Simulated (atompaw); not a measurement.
Pseudopotential generation for osmium: PAW (atompaw), PBE, scalar-relativistic.

Os, PAW, made with atompaw 4.2.0.5 (PBE, scalar-relativistic). Core [Xe] 4f14, reference 5d6 6s2 6p0. Waves: 6s (bound): rc 1.90 bohr; 6s channel at 0.7 Ry: rc 1.90 bohr; 6p (bound, empty): rc 2.95 bohr; 6p channel at 1 Ry: rc 2.95 bohr; 5d (bound): rc 2.95 bohr; 5d channel at 2.5 Ry: rc 1.95 bohr. Local part: vpsmatchnc scheme with l = 3 at 0 Ry, radius 2.55 bohr. Core correction: smooth core density matched at 2.55 bohr. Augmentation charge: besselshape compensation charge, radius 2.25 bohr; PAW radius 2.95 bohr; waves and projectors: custom polynom2 7 10 vanderbiltortho.

All-electron outer shells of the reference configuration (PBE, scalar-relativistic, ld1.x):

```csv
shell,level (eV),outermost node (bohr),outermost maximum (bohr)
4f,-51.98,–,0.40
5p,-50.84,0.55,1.03
5d,-6.25,0.60,1.36
6s,-6.15,1.20,2.48
6p,-1.27,1.44,3.56
```

Problem. Does this generation succeed?

Solution. No. atompaw 4.2.0.5 stopped with "atompaw: The overlap operator has at least one negative eigenvalue!": the overlap operator built from these waves and projectors is not positive definite.

Cost: the atompaw run behind this lasted 8.3 s of wall time on one thread (processor not recorded).
